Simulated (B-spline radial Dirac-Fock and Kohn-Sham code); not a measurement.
# Binding energies of Rf⁹¹⁺

System: rutherfordium as Rf⁹¹⁺ in the configuration [Ne] 3s2 3p1 (predicted ground configuration); nuclear rms radius 5.9532 fm (A = 267).

Calculated with a radial B-spline solver, using multi-electron Dirac-Fock with separately optimised hole states, Breit and Lamb-shift corrections added in first order. Correlation and solid-state effects are left out. Energies are counted from the vacuum level.

All terms are in eV, carry their sign (relaxation lowers the binding energy) and add up to the binding energy; ⟨r⟩ is the mean radius of the orbital in the initial state.

```tsv
subshell	−ε (Koopmans)	relaxation	Gaunt	retardation	self-energy	vacuum polarisation	binding energy	⟨r⟩ (bohr)
K (1s)	167962.6	-38.20	-789.82	69.55	-577.21	175.63	166802.6	0.011
L1 (2s)	40600.4	-5.98	-100.03	7.57	-106.45	31.93	40427.5	0.046
L2 (2p1/2)	39721.4	-9.77	-167.51	11.00	-18.24	6.15	39543.0	0.036
L3 (2p3/2)	32345.8	-5.36	-92.77	24.09	-11.11	-0.69	32260.0	0.048
M1 (3s)	16305.1	-0.51	-26.93	3.02	-28.59	8.70	?	0.114
M2,3 (3p)	14676.2	-0.47	-30.27	6.44	-4.80	0.54	14647.6	0.123
```

Question: Which binding energy belongs in the row of M1 (3s)?

Answer: 16260.8 eV, the sum of the terms in that row (to rounding).

For the deepest level, K (1s), the Breit terms make up -0.432 % of the binding energy, QED -0.241 % and orbital relaxation -0.023 %.

Going to the tabulated ground configuration of the next ion removes an electron from M2,3 (3p), computed at 14647.6 eV. NIST lists 16000 ± 300 eV as the ionisation energy of this species (theoretical), +1352.35 eV from the computed value. Where a p, d or f shell is open in either ion the computed value averages over both j values and all terms, while the table refers to the lowest levels; that difference holds spin-orbit splitting (largest in heavy or highly charged ions), term energies where several electrons share open shells, and correlation, and it can reach 10 % or more.
